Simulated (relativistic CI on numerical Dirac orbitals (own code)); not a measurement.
**The 36-electron sequence from Os XLI to Pa LVI**

Calculated at this level of theory: Dirac-Coulomb-Breit CI, separate exchange-only KLI orbitals for each configuration, model QED (radiative potential, 1s self-energy scaled to tabulated hydrogen-like ionisation energies), unscaled Slater integrals (own radial code, finite nucleus).

Configuration list (outside the closed core [Ar] 3d10): 4s2 4p6, 4s2 4p5 4d, 4s 4p6 4d, 4s2 4p5 4f, 4s 4p6 4f, 4p6 4d2, 4p5 4d3, 4p5 4d2 4f. Double excitations out of closed p, d and f shells are left out; levels of such configurations are missing from the list, as are those of other unlisted configurations, and high levels can miss mixing partners.

Energies above each ion's lowest level, in eV. Levels are followed by their leading LS label, which can pass from one level to another where the coupling changes.

```tsv
Ion	4s2 4p6 1S_0	4s2 4p5 4d 3P°_0	4s2 4p5 4d 3P°_1	4s2 4p5 4d 3F°_3	4s2 4p5 4d 3D°_2	4s2 4p5 4d 3F°_4	4s2 4p5 4d 1D°_2
Os XLI	0	155.57	160.53	163.54	165.07	181.98	184.68
Ir XLII	0	159.11	164.25	167.24	168.81	187.25	190.01
Pt XLIII	0	162.67	167.97	170.95	172.55	192.62	195.43
Au XLIV	0	166.23	171.71	174.67	176.31	198.09	200.96
Hg XLV	0	169.8	175.46	178.4	180.07	203.67	206.59
Tl XLVI	0	173.39	179.23	182.14	183.85	209.36	212.33
Pb XLVII	0	176.98	183	185.89	187.64	215.16	218.19
Bi XLVIII	?	?	?	?	?	?	?
At L	0	187.85	194.41	197.22	199.07	233.29	236.48
Rn LI	0	191.5	198.23	201.02	202.91	239.59	242.83
Fr LII	0	195.16	202.08	204.83	206.76	246.02	249.32
Ra LIII	0	198.83	205.93	208.66	210.62	252.59	255.94
Ac LIV	0	202.52	209.8	212.5	214.49	259.3	262.7
Th LV	0	206.22	213.69	216.35	218.38	266.15	269.61
Pa LVI	0	209.93	217.58	220.22	222.29	273.16	276.67
```

**Question.** Fill in the row of Bi XLVIII.

**Answer.** 4s2 4p6 1S_0 0, 4s2 4p5 4d 3P°_0 180.59, 4s2 4p5 4d 3P°_1 186.79, 4s2 4p5 4d 3F°_3 189.65, 4s2 4p5 4d 3D°_2 191.44, 4s2 4p5 4d 3F°_4 221.08, 4s2 4p5 4d 1D°_2 224.16 (eV).

The lowest level keeps the configuration 4s2 4p6 and J = 0 throughout.

Between Z = 88 and 91 the energy of 4s2 4p5 4d 3P°_0 follows a local power law Z^1.6. For orientation: electrostatic splittings inside a shell grow about linearly with the screened charge, excitations that change n as its square, and fine structure as its fourth power; written in Z itself the exponents are larger, since the screened charge grows faster in proportion.

Timing: 15 timed runs behind this took 0.5 to 0.55 s of wall time each (median 0.51 s), on one thread of Intel Xeon Platinum 8375C (Ice Lake). The hosts were shared, so the times are rough.
